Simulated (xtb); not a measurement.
O2Zr (SMILES [O]=[Zr]=[O]), singlet, geometry from GFN2-xTB (such geometries of metal compounds can be far from the true shape).

Here is a job for xtb. It asks for THF as implicit solvent, but the run reports a solvation energy of exactly zero, which isn't physical for so polar a molecule, so its results don't show what the solvent does.
```
$ xtb mol.xyz --gfn 0 --gbsa thf --json

# file mol.xyz
3

Zr    -0.14735518    -0.16294999    -0.21094306
O      1.44787434     0.60647650    -0.38052480
O     -0.71109845     0.20827346     1.43524010
```

Problem. What is the computed HOMO-LUMO gap (xtb 6.7.1 with GFN0-xTB with GBSA(thf))?

Solution. 3.72 eV

Problem. What total energy does GFN0-xTB with GBSA(thf) give?

Solution. -8.2093 Eh

Problem. Predict the partial charges in atom order from GFN0-xTB with GBSA(thf).

Solution. Zr1 1.52, O2 -0.76, O3 -0.76
